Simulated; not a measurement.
Reactions of CH8B2InN, SMILES `CB[BH][InH][NH2]`.

Computed with an electronic-structure code on PBE0-D4/def2-TZVP structures; ΔE is electronic, products minus reactants. CCSD(T)/CBS adds triple-zeta CCSD(T) − MP2 to the extrapolated MP2 energy (def2 sets, frozen cores). This one scheme is used for every species. Functionals use def2-TZVPP. def2 core potentials past Kr. For Br, In outer-core shells are correlated without core-valence functions, which leaves a few kJ/mol of doubt a bond. Scalar relativity is left out up to krypton. Each species was taken in one conformer, which may not be the lowest. Close contacts that the SMILES don't draw, and that count in the energies: H···B 1.32 Å in `CB[BH][AlH][NH2]`.

| reaction | CCSD(T)/CBS(def2) (kJ/mol) |
| --- | --- |
| `CB[BH][InH][NH2]` + H₂ → `[NH2][InH2]` + `BBC` | 3 |
| `CB[BH][InH][NH2]` + H–F → `CBBF` + `[NH2][InH2]` | -102 |
| `CB[BH][InH][NH2]` + `CCN` → `C[CH2][InH][NH2]` + `CBBN` | -156 |
| `CB[BH][InH][NH2]` + `[NH2][AlH][Br]` → `[NH2][InH][Br]` + `CB[BH][AlH][NH2]` | ? |
| `CB[BH][InH][NH2]` + CH₃OH → `[NH2][InH2]` + `CBBOC` | ? |
| `CB[BH][InH][NH2]` + H₂O → `[NH2][InH][OH]` + `BBC` | -12 |
| `CB[BH][InH][NH2]` + CH₄ → `CBBC` + `[NH2][InH2]` | 25 |
| `CB[BH][InH][NH2]` + NH₃ → `CBBN` + `[NH2][InH2]` | -104 |
| `CB[BH][InH][NH2]` + HBr → `[NH2][InH][Br]` + `BBC` | ? |
| `CB[BH][InH][NH2]` + `CCO` → `CBBO` + `C[CH2][InH][NH2]` | -161 |

Q: Fill in the missing values. (An estimate is asked.)

A: The calculation gave: `CB[BH][InH][NH2]` + `[NH2][AlH][Br]` → `[NH2][InH][Br]` + `CB[BH][AlH][NH2]`: -1.9 kJ/mol; `CB[BH][InH][NH2]` + CH₃OH → `[NH2][InH2]` + `CBBOC`: -108.7 kJ/mol; `CB[BH][InH][NH2]` + HBr → `[NH2][InH][Br]` + `BBC`: -126.1 kJ/mol.

Largest T1 diagnostic: 0.016, for `[NH2][InH][OH]`.

Wall-clock times of runs on species here (2 to 13 atoms): PBE0-D4/def2-TZVPP single point (22 runs), 0.05 to 3.3 s each; PBE0-D4/def2-TZVP vibrational analysis (22 runs), 0.15 s to 2.9 min each. They ran on 2 to 4 threads of various AMD EPYC, Arm Neoverse and Intel Xeon processors (where recorded). Some hosts were shared with other jobs. The program was a development build.
